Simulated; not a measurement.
What each rung costs, and what it gives

Saddle point of C2H7GaO, singlet (C₂H₇GaO ([CH3][CH2][O][GaH2]) → C₂H₄O (CC=O) + GaH₃ (still joined by a long Ga–O bond); bonds formed: Ga1–H5; bonds broken: C3–H5; bonds weakened to dative contacts: Ga1–O2), PBE0-D4/def2-TZVP structure:

| atom | x (Å) | y (Å) | z (Å) |
| --- | --- | --- | --- |
| Ga1 | 0.4719 | 1.7673 | 0.3767 |
| O2 | 1.3236 | -0.1109 | 0.3274 |
| C3 | 0.3922 | -0.4748 | -0.4377 |
| C4 | -0.6796 | -1.4000 | 0.0254 |
| H5 | -0.6640 | 1.0464 | -0.5926 |
| H6 | -0.0543 | 1.8557 | 1.8402 |
| H7 | 1.4457 | 2.6779 | -0.4276 |
| H8 | 0.5335 | -0.3975 | -1.5265 |
| H9 | -0.2649 | -2.4141 | -0.0293 |
| H10 | -0.9467 | -1.1976 | 1.0621 |
| H11 | -1.5573 | -1.3524 | -0.6182 |

Barriers are electronic and count from the start structure reached by relaxing down the imaginary mode.

Basis: as named in each row; cores frozen in the correlated methods. Filled d shells of the heavier atoms are correlated. The def2 sets are not built for correlating such inner shells, so the correlated values are less sure here. B3LYP uses VWN-RPA correlation. Extrapolation: Hartree–Fock as exp(−7.88 √X), correlation as X^−2.97.

Times are rough, for one single point on 4 threads of a shared host (Arm Neoverse V1).

The estimate by CCSD(T) at an estimated basis limit (MP2 extrapolated from triple and quadruple zeta, plus CCSD(T) − MP2 in triple zeta) is 141.3 kJ/mol.

```csv
method,basis,time (s),barrier (kJ/mol),method less estimate
HF,STO-3G,under 1,241.6,100.3
SPW92,def2-SVP,under 1,119.5,-21.8
PBE-D4,def2-SVP,under 1,121.8,-19.4
B3LYP-D4,6-31G,under 1,170.7,29.4
PBE0-D4,def2-SVP,1,134.7,-6.6
PBE-D4,STO-3G,1,167.8,26.5
SPW92,def2-TZVPP,1,117.6,-23.7
PBE-D4,def2-TZVPP,2,120.5,-20.8
BLYP-D4,def2-TZVPP,2,124.8,-16.4
B3LYP-D4,def2-TZVPP,2,133.9,-7.4
BHLYP-D4,def2-TZVPP,3,145.1,3.9
PBE0-D4,def2-TZVPP,3,131.9,-9.4
CAM-B3LYP-D4,def2-TZVPP,3,143.1,1.8
wB97M-V,def2-SVP,4,139.7,-1.6
r2SCAN-D4,def2-TZVPP,4,121.8,-19.4
r2SCAN0-D4,def2-TZVPP,4,131.8,-9.4
RPA on PBE,def2-TZVPP,5,137.7,-3.6
B2PLYP,def2-TZVPP,6,141.4,0.1
PBE-QIDH,def2-TZVPP,6,143.2,2.0
CCSD(T),def2-SVP,6,148.7,7.4
wB97X-V,def2-TZVPP,8,142.0,0.7
wB97M-V,def2-TZVPP,8,136.4,-4.8
B97M-V,def2-TZVPP,10,123.2,-18.1
MP2,def2-QZVPP,23,150.4,9.2
CCSD(T),def2-TZVPP,150,140.8,-0.4
```

All methods are single points on the PBE0-D4 structures.

T1 diagnostic: at most 0.017.

Such eliminations are a main way in which metal alkyl precursors decompose in metal-organic vapour deposition.

Labels in which every atom is bracketed show which atoms are joined, not bond orders.
